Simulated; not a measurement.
The same group exchange along the group F, Cl, Br.

Computed with an electronic-structure code on PBE0-D4/def2-TZVP structures; ΔE is electronic, products minus reactants. CCSD(T)/CBS adds triple-zeta CCSD(T) − MP2 to the extrapolated MP2 energy (def2 sets, frozen cores). This one scheme is used for every species. DFT in def2-TZVPP. For Br, Ga outer-core shells are correlated without core-valence functions, which leaves a few kJ/mol of doubt a bond. Scalar relativity is left out up to krypton. Each species was taken in one conformer, which may not be the lowest.

| reaction | CCSD(T)/CBS(def2) (kJ/mol) |
| --- | --- |
| `[OH][Ga]([F])[SH]` + propane → `C[CH](C)[Ga]([OH])[SH]` + H–F | 91 |
| `[OH][Ga]([SH])[Cl]` + propane → `C[CH](C)[Ga]([OH])[SH]` + HCl | 129 |
| `[OH][Ga]([SH])[Br]` + propane → `C[CH](C)[Ga]([OH])[SH]` + HBr | ? |

Problem. Fill in the missing values. (Best estimate.)

Solution. Computed: `[OH][Ga]([SH])[Br]` + propane → `C[CH](C)[Ga]([OH])[SH]` + HBr: +135.3 kJ/mol.

Largest T1 diagnostic: 0.014, for `[OH][Ga]([F])[SH]`.

Wall times of runs on species here: PBE0-D4/def2-TZVP relaxation (8 runs), 0.65 to 91 s each. They ran on 2 to 4 threads of AMD EPYC 7R13 or Intel Xeon Platinum 8175M (where recorded), plus one NVIDIA H100 GPU for one of the runs. Some shared hosts and GPUs; development build.
